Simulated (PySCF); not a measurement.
Caution: the restricted solution is unstable towards spin-unrestricted or complex orbitals, so a lower solution exists.

Species: H2NS, SMILES `N[S+]` (charge 1, multiplicity 1).

**Question.** Give the HOMO–LUMO gap, HOMO and LUMO at the level B3LYP-D3(BJ)/def2-TZVP in PySCF.

**Answer.** 
| Item | Value |
|---|---|
| HOMO–LUMO gap | 2.79 eV |
| HOMO | -14.43 eV |
| LUMO | -11.64 eV |
